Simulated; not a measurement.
Calculated with an electronic-structure code (gas phase, PBE0-D4/def2-TZVP geometries, no zero-point term in ΔE). CBS: MP2 limit from def2 TZ/QZ plus the TZ coupled-cluster correction, frozen cores. Functionals use def2-TZVPP. Each species was taken in one conformer, which may not be the lowest.

Reaction (ligand exchange at the Si–C bond): `CC(F)=C=C[SiH3]` + `NC(N)O` → `NC(O)N[SiH3]` + `C=C=C(C)F`

`CC(F)=C=C[SiH3]`:

Cartesian coordinates in Å:
```
C 0.521 -1.823 -1.490
C -0.397 -1.339 -0.433
F -1.025 -2.339 0.229
C -0.647 -0.100 -0.110
C -0.831 1.145 0.224
Si 0.225 1.978 1.520
H 1.002 -0.983 -1.990
H -0.028 -2.411 -2.231
H 1.292 -2.465 -1.055
H -1.628 1.710 -0.262
H 1.235 1.013 2.017
H 0.905 3.164 0.933
H -0.626 2.450 2.646
```

`NC(N)O`:

Cartesian coordinates in Å:
```
N 0.591 0.527 -1.018
C -0.162 -0.191 -0.037
N -0.658 0.765 0.905
O 0.572 -1.118 0.750
H 0.940 -0.084 -1.745
H 1.371 0.991 -0.567
H -0.945 -0.750 -0.580
H -1.195 0.311 1.630
H -1.224 1.458 0.437
H 0.709 -1.910 0.225
```

`NC(O)N[SiH3]`:

Z-matrix (Å, degrees):
```
C
O 1 1.410
N 1 1.432 2 109.0
N 1 1.441 2 107.8 3 -125.9
H 1 1.100 2 110.4 3 117.2
H 2 0.963 1 106.7 3 169.9
Si 3 1.730 1 122.0 2 80.3
H 3 1.012 1 111.5 2 -64.4
H 4 1.015 1 109.8 2 64.0
H 4 1.013 1 110.2 2 -177.2
H 7 1.486 3 106.7 1 47.3
H 7 1.490 3 116.0 1 -73.2
H 7 1.486 3 107.5 1 166.0
```

`C=C=C(C)F`:

```xyz
10

C    -1.646   -1.193   -0.590
C    -0.783   -0.443    0.027
C     0.103    0.309    0.615
C     1.374    0.816    0.046
F    -0.099    0.709    1.892
H    -1.587   -2.278   -0.550
H    -2.464   -0.765   -1.163
H     1.384    1.909    0.058
H     1.497    0.471   -0.979
H     2.221    0.466    0.643
```

```csv
level,ΔE (kJ/mol)
r2SCAN-D4,-37.2
PBE0-D4,-35.1
PBE0,-34.2
SCS-MP2/def2-TZVPP,-40.7
```

(1) What does CCSD(T)/CBS give? (An estimate is asked.)

Largest T1 diagnostic among the species: 0.012.

## Answers

(1) Computed: -39.0 kJ/mol. The listed levels differ from it by 1.8, 3.9, 4.8, -1.7 kJ/mol.

In def2-TZVPP, CCSD(T) changes the Hartree–Fock value by +5.2 kJ/mol (the triples alone add +1.2 kJ/mol) and MP2 changes it by +6.2 kJ/mol.

CCSD(T)/CBS has its own doubt, a few kJ/mol and more with outer-core shells, so smaller differences from it don't rank the levels.

Wall-clock times of runs on species here (10 to 13 atoms): PBE0-D4/def2-TZVPP single point (4 runs), 2.1 to 3.5 s each; r2SCAN-D4/def2-TZVPP single point (4 runs), 3.3 to 6.5 s each; PBE0-D4/def2-TZVP relaxation (4 runs), 18 to 50 s each; PBE0-D4/def2-TZVP vibrational analysis (3 runs), 78 s to 3.2 min each; CCSD(T)/def2-TZVPP single point (4 runs), 63 s to 7.3 min each. They ran on 2 to 4 threads of various AMD EPYC, Arm Neoverse and Intel Xeon processors (where recorded). Some hosts were shared with other jobs. The program was a development build.
